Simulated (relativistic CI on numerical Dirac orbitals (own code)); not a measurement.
Line list: Forbidden lines, Th XLIII

Calculated at this level of theory: Dirac-Coulomb-Breit CI, orbitals from a KLI potential per configuration, model QED, unscaled Slater integrals (own radial code, finite nucleus).

Configuration list (outside the closed core [Ar] 3d10): 4s2 4p6 4d10 4f2, 4s2 4p6 4d9 4f3, 4s2 4p6 4d10 4f 5s, 4s2 4p5 4d10 4f3, 4s2 4p6 4d10 4f 5p, 4s2 4p6 4d10 5s2, 4s 4p6 4d10 4f3, 4s2 4p6 4d10 5s 5p, 4s2 4p6 4d10 4f 5d, 4s2 4p6 4d9 4f2 5s, 4s2 4p6 4d10 5p2, 4s2 4p6 4d10 5s 5d, 4s2 4p6 4d10 4f 5f, 4s2 4p6 4d9 4f2 5p, 4s2 4p6 4d10 5p 5d, 4s2 4p6 4d10 4f 5g, 4s2 4p6 4d10 4f 6s, 4s2 4p6 4d10 5d2, 4s2 4p6 4d10 4f 6p, 4s2 4p5 4d10 4f2 5s, 4s2 4p6 4d10 4f 6d, 4s2 4p6 4d10 4f 6f, 4s2 4p6 4d10 4f 7s, 4s 4p6 4d10 4f 5s2, 4s2 4p6 4d10 4f 7p, 4s 4p6 4d10 4f2 5s, 4s 4p6 4d10 4f 5p2, 4p6 4d10 4f4, 4p6 4d9 4f5, 4p5 4d10 4f5, 4p6 4d10 4f2 5s2, 4p6 4d9 4f3 5s2, 4p5 4d10 4f3 5s2, 4p6 4d10 4f 5s2 5p, 4p6 4d10 4f 5s2 5d. Double excitations out of closed p, d and f shells are left out; levels of such configurations are missing from the list, as are those of other unlisted configurations, and high levels can miss mixing partners. These lack a partner that the ground configuration has and come out too high: 4s2 4p6 4d9 4f2 5s, 4s2 4p6 4d9 4f2 5p, 4s2 4p5 4d10 4f2 5s.

| λ vac (Å) | Lower | Upper | Type | A (s⁻¹) | E lower (cm⁻¹) | E upper (cm⁻¹) |
| --- | --- | --- | --- | --- | --- | --- |
| 41.226 | 4s2 4p6 4d10 4f2 3H_6 [7] | 4s2 4p6 4d9 4f3 3K°_8 [148] | M2 | 8.01e+04 | 157242 | 2582894 |
| 41.462 | 4s2 4p6 4d10 4f2 3H_6 [7] | 4s2 4p6 4d9 4f3 3K°_8 [138] | M2 | 1.02e+04 | 157242 | 2569094 |
| 42.183 | 4s2 4p6 4d10 4f2 3H_6 [7] | 4s2 4p6 4d9 4f3 3K°_8 [119] | M2 | 1.74e+04 | 157242 | 2527843 |
| 42.785 | 4s2 4p6 4d10 4f2 3H_6 [7] | 4s2 4p6 4d9 4f3 3K°_8 [94] | M2 | 6.38e+03 | 157242 | 2494489 |
| 42.794 | 4s2 4p6 4d10 4f2 1I_6 [11] | 4s2 4p6 4d9 4f3 3K°_8 [138] | M2 | 1.35e+04 | 232335 | 2569094 |
| 43.076 | 4s2 4p6 4d10 4f2 3H_6 [7] | 4s2 4p6 4d9 4f3 5I°_8 [84] | M2 | 2.43e+03 | 157242 | 2478694 |
| 518.64 | 4s2 4p6 4d10 4f2 3P_1 [9] | 4s2 4p6 4d10 4f2 1S_0 [13] | M1 | 7.72e+04 | 194613 | 387425 |
| 619.22 | 4s2 4p6 4d10 4f2 3F_3 [5] | 4s2 4p6 4d10 4f2 3P_2 [12] | M1 | 8.43e+03 | 120566 | 282060 |
| 639.70 | 4s2 4p6 4d9 4f3 5L°_8 [31] | 4s2 4p6 4d9 4f3 3K°_8 [104] | M1 | 6.79e+03 | 2356468 | 2512790 |
| 721.54 | 4s2 4p6 4d9 4f3 3M°_10 [48] | 4s2 4p6 4d9 4f3 3L°_9 [125] | M1 | 7.92e+03 | 2399907 | 2538499 |
| 741.71 | 4s2 4p6 4d10 4f2 3F_2 [2] | 4s2 4p6 4d10 4f2 3P_2 [8] | M1 | 1.36e+04 | 34154 | 168978 |
| 755.01 | 4s2 4p6 4d10 4f2 3H_5 [3] | 4s2 4p6 4d10 4f2 1I_6 [11] | M1 | 2.23e+04 | 99886 | 232335 |
| 844.05 | 4s2 4p6 4d10 4f2 3H_4 [1] | 4s2 4p6 4d10 4f2 1G_4 [4] | M1 | 7.53e+03 | 0 | 118477 |
| 846.63 | 4s2 4p6 4d9 4f3 3M°_10 [48] | 4s2 4p6 4d9 4f3 3N°_11 [109] | M1 | 7.70e+03 | 2399907 | 2518023 |
| 871.48 | 4s2 4p6 4d9 4f3 3L°_9 [72] | 4s2 4p6 4d9 4f3 3M°_10 [141] | M1 | 1.27e+04 | 2458042 | 2572789 |
| 874.64 | 4s2 4p6 4d9 4f3 5K°_7 [32] | 4s2 4p6 4d9 4f3 5I°_8 [84] | M1 | 1.75e+04 | 2364362 | 2478694 |
| 884.32 | 4s2 4p6 4d10 4f2 3P_2 [8] | 4s2 4p6 4d10 4f2 3P_2 [12] | M1 | 1.81e+04 | 168978 | 282060 |
| 918.00 | 4s2 4p6 4d9 4f3 3I°_7 [51] | 4s2 4p6 4d9 4f3 3K°_8 [104] | M1 | 7.81e+03 | 2403858 | 2512790 |
| 922.02 | 4s2 4p6 4d10 4f2 1G_4 [4] | 4s2 4p6 4d10 4f2 3F_4 [10] | M1 | 1.23e+04 | 118477 | 226935 |
| 937.24 | 4s2 4p6 4d9 4f3 5L°_8 [31] | 4s2 4p6 4d9 4f3 5K°_9 [74] | M1 | 1.32e+04 | 2356468 | 2463163 |
| 940.12 | 4s2 4p6 4d10 4f2 3F_3 [5] | 4s2 4p6 4d10 4f2 3F_4 [10] | M1 | 1.41e+04 | 120566 | 226935 |
| 984.50 | 4s2 4p6 4d9 4f3 5L°_8 [31] | 4s2 4p6 4d9 4f3 3L°_9 [72] | M1 | 1.13e+04 | 2356468 | 2458042 |
| 1001.1 | 4s2 4p6 4d10 4f2 3H_4 [1] | 4s2 4p6 4d10 4f2 3H_5 [3] | M1 | 2.14e+04 | 0 | 99886 |
| 1051.7 | 4s2 4p6 4d9 4f3 5L°_10 [82] | 4s2 4p6 4d9 4f3 3M°_10 [141] | M1 | 1.06e+04 | 2477701 | 2572789 |
| 1093.2 | 4s2 4p6 4d9 4f3 5L°_9 [43] | 4s2 4p6 4d9 4f3 5L°_10 [82] | M1 | 7.00e+03 | 2386228 | 2477701 |
| 1157.3 | 4s2 4p6 4d10 4f2 3F_2 [2] | 4s2 4p6 4d10 4f2 3F_3 [5] | M1 | 1.22e+04 | 34154 | 120566 |
| 1285.4 | 4s2 4p6 4d9 4f3 3M°_10 [48] | 4s2 4p6 4d9 4f3 5L°_10 [82] | M1 | 7.09e+03 | 2399907 | 2477701 |
| 1331.7 | 4s2 4p6 4d10 4f2 3H_6 [7] | 4s2 4p6 4d10 4f2 1I_6 [11] | M1 | 3.26e+03 | 157242 | 232335 |
| 1402.1 | 4s2 4p6 4d9 4f3 3L°_7 [20] | 4s2 4p6 4d9 4f3 5L°_8 [31] | M1 | 1.27e+04 | 2285147 | 2356468 |
| 1743.5 | 4s2 4p6 4d10 4f2 3H_5 [3] | 4s2 4p6 4d10 4f2 3H_6 [7] | M1 | 2.41e+03 | 99886 | 157242 |

Terms are leading LS components. Brackets give the number of a level in order of energy, since labels repeat. The list gives strong lines, with weight on those to low levels, among the lowest 400 of 5842 levels, so that lines to higher ones, which can be the strongest, are missing. Levels whose partners in the same complex of configurations lie outside the list can be far off, and so can their lines. Rates are taken at the computed energies, electric ones in the length gauge.

At this charge energies of transitions that change n are usually good to better than 1 %, and those within a shell (Δn = 0) to a few per cent.

LS names give the leading component of a level, which can be under half, so a name can repeat, a term be missing and a line seem to break the LS rules.

Time and hardware: the calculation behind this took 9.7 s of wall time on one thread of Intel Xeon Platinum 8375C (Ice Lake). The host was shared with other jobs, which can slow a run.
